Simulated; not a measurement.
Values are calculated unless marked as measured or tabulated.
Coulomb parameter of the 5f shell of neutral fermium in the model configuration [Rn] 5f10 7s2 7p2, as a second difference U = [E(n + 0.25) + E(n - 0.25) - 2 E(n)] / (0.25)^2 with all orbitals relaxed. "Bare": the charge of the atom changes with n. "Screened": the 7p shell takes up the change at fixed total charge, which measures U(5f,5f) + U(7p,7p) - 2 U(5f,7p). Level of theory: Dirac Kohn-Sham, BLYP, spin-unpolarised, spherical densities, point nucleus; open shells are shared between the two j in proportion to 2j + 1 (a radial shooting solver on a logarithmic mesh with Libxc functionals).

| case | configuration | E - E(n) (eV) |
|---|---|---|
| start | [Rn] 5f10 7s2 7p2 | 0.000 |
| bare +0.25 | [Rn] 5f10.25 7s2 7p2 | -4.451 |
| bare -0.25 | [Rn] 5f9.75 7s2 7p2 | 5.252 |
| screened +0.25 | [Rn] 5f10.25 7s2 7p1.75 | -3.942 |
| screened -0.25 | [Rn] 5f9.75 7s2 7p2.25 | 4.372 |

U(bare) = 12.811 eV, U(screened by 7p) = 6.876 eV, against the Slater integral F0(5f,5f) = 23.534 eV with frozen orbitals. The step up makes a negative ion, whose loosely bound charge lowers the bare value.

Time and hardware: 5 timed runs behind this needed 0.18 to 0.21 s of wall time each (median 0.19 s), on one thread (processor not recorded).
